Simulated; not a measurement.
The gradient vanishes at this geometry of Ge2H6Si2.

```xyz
10

Si     2.2022     0.0813     0.0077
Ge    -1.2286     1.1769     0.0863
Ge    -1.1375    -1.2590    -0.1488
Si     0.4349     0.1404    -1.2835
H      2.9843     1.2864     0.4013
H      3.0735    -1.1162     0.1687
H     -2.3730     1.9127    -0.6302
H     -0.9323     1.8122     1.4525
H     -2.2295    -1.9272    -1.0007
H     -0.7852    -2.1196     1.0731
```
Charge 0, spin multiplicity 1.

**Question.** Minimum or saddle, according to PBE0/def2-TZVP, restricted?

**Answer.** Minimum. Modes (cm⁻¹): 53, 58, 220, 235, 315, 344 (the lowest ones). Another start of this set ends 25.8 kcal/mol lower at this level (bonds 1 Ge–Ge, 2 Ge–H, 4 Ge–Si, 4 H–Si; Cs).
